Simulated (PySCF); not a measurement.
## Broadened absorption spectrum of C4H5NOS

Compound: C₄H₅NOS.
Geometry (PBE0-D3(BJ)/def2-SVP, Å), atoms numbered from 1 in this order:
```
atom  x, y, z in Å
O1    -2.073    0.757   -0.199
C2    -1.281   -0.273    0.320
C3     0.189   -0.063    0.092
C4     1.191   -1.078    0.064
N5     2.429   -0.689   -0.133
S6     2.462    0.956   -0.306
C7     0.779    1.163   -0.108
H8    -1.908    0.803   -1.147
H9    -1.571   -1.268   -0.071
H10   -1.484   -0.300    1.404
H11    0.992   -2.147    0.190
H12    0.284    2.134   -0.137
```

Level of theory: PySCF 2.14.0, density-fitted response routines, TDDFT CAM-B3LYP/def2-SVPD, vertical, gas phase, core orbitals frozen in the response.

Broadening: Gaussians 0.3 eV wide at half height, area fixed by f = 4.319×10⁻⁹ ∫ε dν̃. The width is an assumption, not a result. The curve ends short of the highest state used, and states not computed would add to its high-energy end.

(λ (nm), ε (L mol⁻¹ cm⁻¹)): (196.8, 3548), (197.6, 3879), (198.5, 4087), (199.3, 4106), (200.2, 3945), (201.0, 3659), (201.9, 3220), (202.7, 2769), (203.6, 2245), (204.4, 1801), (205.3, 1359), (206.1, 1034), (207.0, 755), (207.8, 585), (208.6, 488), (209.5, 465), (210.3, 523), (211.2, 683), (212.0, 920), (212.9, 1308), (213.7, 1775), (214.6, 2450), (215.4, 3187), (216.3, 4165), (217.1, 5145), (218.0, 6331), (218.8, 7411), (219.6, 8458), (220.5, 9523), (221.3, 10304), (222.2, 10933), (223.0, 11231), (223.9, 11249), (224.7, 10987), (225.6, 10409), (226.4, 9684), (227.3, 8695), (228.1, 7721), (229.0, 6585), (229.8, 5591), (230.6, 4651), (231.5, 3692), (232.3, 2945), (233.2, 2232), (234.0, 1711), (234.9, 1240), (235.7, 915), (236.6, 636), (237.4, 452), (238.3, 302), (239.1, 207), (240.0, 133), (240.8, 88), (241.6, 58), (242.5, 35), (243.3, 22)

**Question.** Locate the maxima and give the states behind the curve.

**Answer.** 223 nm (5.55 eV), ε about 11000, made up of S1 (99%); 199 nm (6.23 eV), ε about 4100, made up of S4 (98%) (ε in L mol⁻¹ cm⁻¹; maxima over ε = 5, shares over 10%). The states used: S1 5.55 eV (f 0.124); S2 5.72 eV (f 0.0042); S3 6.19 eV (f 0.0008); S4 6.23 eV (f 0.045); S5 6.79 eV (f 0.028); S6 6.90 eV (f 0.010).

**Question.** On this curve, what absorbance would a 10⁻⁵ mol/L sample give at 222 nm over a 1 cm path?

**Answer.** 222 nm is 5.585 eV, where ε is about 11000 L mol⁻¹ cm⁻¹, so A = ε c l ≈ 0.11 (Beer–Lambert, with the gas-phase spectrum and the assumed width).

**Question.** Coming from long wavelengths, where does ε first pass 100 L mol⁻¹ cm⁻¹?

**Answer.** At about 241 nm (5.15 eV), 0.39 eV below S1.

**Question.** What would ε be at 5.55 eV, the highest of these maxima, with half the width (0.15 eV)?

**Answer.** About 22200 L mol⁻¹ cm⁻¹ against 11300, a factor of about 1.97; a lone state at its own centre would give exactly 2.

One conformer stands for the species.

The TDDFT CAM-B3LYP/def2-SVPD run behind this (12 atoms in its input) needed 33 s (wall time) on one thread (processor not recorded).
